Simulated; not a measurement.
The same group exchange along the group B, Ga, In.

Program: an electronic-structure code. Geometries: PBE0-D4/def2-TZVP. ΔE: electronic, gas phase. CCSD(T)/CBS is the MP2 limit (def2-TZVPP, def2-QZVPP) plus CCSD(T) − MP2 in def2-TZVPP, frozen cores. This one scheme is used for every species. DFT in def2-TZVPP. B3LYP here is the variant with VWN-RPA as its local correlation; programs differ in this. Elements past krypton have def2 core potentials. For Ga, In outer-core shells are correlated without core-valence functions, which leaves a few kJ/mol of doubt a bond. Scalar relativity is left out up to krypton. One conformer a species, not always the lowest.

| reaction | CCSD(T)/CBS(def2) (eV) |
| --- | --- |
| `COB(C)S` + `CC1=CC1F` → `COB(F)S` + `CC1=CC1C` | -1.40 |
| `C[O][Ga]([CH3])[SH]` + `CC1=CC1F` → `C[O][Ga]([F])[SH]` + `CC1=CC1C` | ? |
| `C[O][In]([CH3])[SH]` + `CC1=CC1F` → `C[O][In]([F])[SH]` + `CC1=CC1C` | -0.79 |

(1) Fill in the missing values. (Estimate.)

Largest T1 diagnostic: 0.016, for `C[O][In]([F])[SH]`.

Results:

(1) Computed: `C[O][Ga]([CH3])[SH]` + `CC1=CC1F` → `C[O][Ga]([F])[SH]` + `CC1=CC1C`: -0.96 eV.

Wall-clock times of runs on species here: CCSD(T)/def2-QZVPP single point (2 runs), 20 s to 5.4 min each. They ran on one NVIDIA H100 GPU, with 2 threads of AMD EPYC 7R13 (where recorded). Some shared hosts and GPUs; development build.
